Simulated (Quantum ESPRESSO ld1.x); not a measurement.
Np24+, 69 electrons, occupied as [Xe] 4f14 5d1. Method: scalar-relativistic Kohn-Sham, relativistic LDA (MacDonald-Vosko exchange, VWN5 correlation), spin-unpolarised, spherical densities, point nucleus; computed with ld1.x of Quantum ESPRESSO 7.5.

Normalised radial functions P(r) = r R(r), r in bohr:

```
   r/bohr * 4f, o 5p (the largest magnitude, 1.8, reaches the edge; | marks zero, & curves that meet)
0.0007027                             &
 0.001048                             &
 0.001564                             &
 0.002333                             &
 0.003453                             *o
 0.005151                             *o
 0.007684                             * o
  0.01146                             *   o
   0.0171                             *    o
  0.02531                             *      o
  0.03776                             |*    o
  0.05633                             |o*
  0.08403                      o      |    *
   0.1254                     o       |            *
    0.187                             |   o                 *
   0.2768                             |            o             *
   0.4129                          o  |                    *
   0.6159       o                     |         *
   0.9189               o             | *
    1.371                           o *
    2.029                             &
```

4f: eigenvalue -961.41 eV, 0 radial nodes, <r> = 0.340 bohr, 90 % of the charge inside 0.524 bohr. 5p: eigenvalue -734.14 eV, 3 radial nodes at r = 0.0589, 0.168, 0.394 bohr, <r> = 0.682 bohr, 90 % of the charge inside 0.956 bohr.

The run behind this took 1.5 s of wall time on one thread (processor not recorded).
